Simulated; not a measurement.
The numbers below are computed, except where a source is named.
Ionisation ladder of indium, from In22+ to In43+. Each ion is in the ground configuration listed by NIST, and IE = E(next ion) - E(this ion). Level of theory: scalar-relativistic Kohn-Sham, LDA (Slater exchange, VWN5 correlation), spin-polarised, spherical densities, finite nucleus; open shells are filled with parallel spins first (spin-orbit coupling, left out, can overturn this in heavy ions); Fermi nuclear charge, rms radius 4.6156 fm (a radial shooting solver on a logarithmic mesh with Libxc functionals).

| species | configuration | E (hartree) | IE, Delta-SCF (eV) | -e(HOMO) (eV) | HOMO | IE, NIST (eV) | kind | error (eV) |
|---|---|---|---|---|---|---|---|---|
| In22+ | [Ar] 3d9 | -5647.03909 | 1115.2 | 1081.1 | 3d down | 1109 | theory | +6.2 |
| In23+ | [Ar] 3d8 | -5606.05782 | 1184.7 | 1150.1 | 3d down | 1181 | theory | +3.7 |
| In24+ | [Ar] 3d7 | -5562.52036 | 1255.5 | 1220.3 | 3d down | 1255 | theory | +0.5 |
| In25+ | [Ar] 3d6 | -5516.38197 | 1327.4 | 1291.6 | 3d down | 1328 | theory | -0.6 |
| In26+ | [Ar] 3d5 | -5467.60246 | 1420.9 | 1383.5 | 3d up | 1413 | theory | +7.9 |
| In27+ | [Ar] 3d4 | -5415.38373 | 1497.4 | 1459.4 | 3d up | 1496 | theory | +1.4 |
| In28+ | [Ar] 3d3 | -5360.35415 | 1575.2 | 1536.5 | 3d up | 1575 | theory | +0.2 |
| In29+ | [Ar] 3d2 | -5302.46836 | 1654.0 | 1614.8 | 3d up | 1659 | theory | -5.0 |
| In30+ | [Ar] 3d1 | -5241.68441 | 1733.9 | 1694.2 | 3d up | 1738 | theory | -4.1 |
| In31+ | [Ar] | -5177.96524 | 1980.0 | 1944.9 | 3p | 1961 | semi-emp. | +19.0 |
| In32+ | [Ne] 3s2 3p5 | -5105.20089 | 2051.6 | 2016.5 | 3p down | 2029 | semi-emp. | +23.1 |
| In33+ | [Ne] 3s2 3p4 | -5029.80537 | 2122.6 | 2087.9 | 3p down | 2111 | semi-emp. | +11.6 |
| In34+ | [Ne] 3s2 3p3 | -4951.80249 | 2214.8 | 2178.2 | 3p up | 2207 | semi-emp. | +7.8 |
| In35+ | [Ne] 3s2 3p2 | -4870.40963 | 2289.1 | 2252.6 | 3p up | 2317 | semi-emp. | -27.9 |
| In36+ | [Ne] 3s2 3p1 | -4786.28736 | 2362.6 | 2326.6 | 3p up | 2373 | semi-emp. | -10.4 |
| In37+ | [Ne] 3s2 | -4699.46327 | 2554.8 | 2522.9 | 3s | 2555 | semi-emp. | -0.2 |
| In38+ | [Ne] 3s1 | -4605.57590 | 2633.5 | 2601.7 | 3s up | 2628.8 | semi-emp. | +4.7 |
| In39+ | [Ne] | -4508.79687 | 6191.1 | 6091.4 | 2p | 6126 | semi-emp. | +65.1 |
| In40+ | [He] 2s2 2p5 | -4281.27971 | 6393.5 | 6294.2 | 2p down | 6331 | semi-emp. | +62.5 |
| In41+ | [He] 2s2 2p4 | -4046.32172 | 6593.0 | 6495.7 | 2p down | 6554 | semi-emp. | +39.0 |
| In42+ | [He] 2s2 2p3 | -3804.03427 | 6864.8 | 6760.3 | 2p up | 6770 | semi-emp. | +94.8 |
| In43+ | [He] 2s2 2p2 | -3551.75654 | 7076.3 | 6972.2 | 2p up | 7196 | semi-emp. | -119.7 |

Reference values: NIST Atomic Spectra Database (exp. = measured, semi-emp. = semi-empirical, theory = theoretical value adopted there). Errors are taken from the NIST values before rounding. The ionisation energy per charge of the ion left behind rises most, in proportion, at In39+ ([Ne]), from 67.525 to 154.78 eV. Against the entries that are not theoretical the mean signed error is +0.3 % and the largest -1.7 %. Open shells are spherical and high-spin; term and fine-structure splittings are not resolved. Spin-orbit splitting is averaged out at the scalar-relativistic level.

Run times: 23 timed runs behind this needed 0.07 to 0.16 s of wall time each (median 0.13 s), on one thread (processor not recorded).
